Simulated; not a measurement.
Reactions of CH₇AlBNO (`[CH3][AlH][O]BN`).

Calculated with an electronic-structure code (gas phase, PBE0-D4/def2-TZVP geometries, no zero-point term in ΔE). CCSD(T)/CBS adds triple-zeta CCSD(T) − MP2 to the extrapolated MP2 energy (def2 sets, frozen cores). This one scheme is used for every species. Functionals use def2-TZVPP. B3LYP here is the variant with VWN-RPA as its local correlation; programs differ in this. Each species was taken in one conformer, which may not be the lowest. Close contacts that the SMILES don't draw, and that count in the energies: S···Al 2.56 Å in `[CH3][AlH][O]CS`.

```csv
reaction,CCSD(T)/CBS(def2) (eV)
`[CH3][AlH][O]BN` + H₂ → `[CH3][AlH2]` + `NBO`,1.35
`[CH3][AlH][O]BN` + `N=CO` → `NB/N=C/O` + `[CH3][AlH][OH]`,0.51
`[CH3][AlH][O]BN` + `C[SiH2]N` → `NBN` + `[CH3][AlH][O][SiH2]C`,-0.43
`[CH3][AlH][O]BN` + `FCS` → `[CH3][AlH][S]CF` + `NBO`,0.29
`[CH3][AlH][O]BN` + `B[SiH2]Cl` → `B[SiH](Cl)BN` + `[CH3][AlH][OH]`,?
`[CH3][AlH][O]BN` + `F[SiH2]S[SiH3]` → `B[O][AlH][CH3]` + `N[SiH2]S[SiH2]F`,0.61
`[CH3][AlH][O]BN` + `CNC` → `CN(C)BN` + `[CH3][AlH][OH]`,0.18
`[CH3][AlH][O]BN` + `N=C(O)CS` → `N=C(O)BN` + `[CH3][AlH][O]CS`,1.56
`[CH3][AlH][O]BN` + `BC` → `B[CH2][AlH][CH3]` + `NBO`,?
`[CH3][AlH][O]BN` + `N=C=O` → `[CH3][AlH][N]=C=O` + `NBO`,?
```

Task: Fill in the missing values. (Estimate.)

Result: Computed: `[CH3][AlH][O]BN` + `B[SiH2]Cl` → `B[SiH](Cl)BN` + `[CH3][AlH][OH]`: +1.20 eV; `[CH3][AlH][O]BN` + `BC` → `B[CH2][AlH][CH3]` + `NBO`: +1.10 eV; `[CH3][AlH][O]BN` + `N=C=O` → `[CH3][AlH][N]=C=O` + `NBO`: -0.09 eV.

Largest T1 diagnostic: 0.018, for `N=C=O`.

Wall-clock times of runs on species here (2 to 14 atoms): PBE0-D4/def2-TZVPP single point (26 runs), 0.05 to 7.5 s each; PBE0-D4/def2-TZVP vibrational analysis (21 runs), 0.15 s to 8.5 min each. They ran on 2 to 4 threads of various AMD EPYC, Arm Neoverse and Intel Xeon processors (where recorded). Some hosts were shared, and the program was a development build.
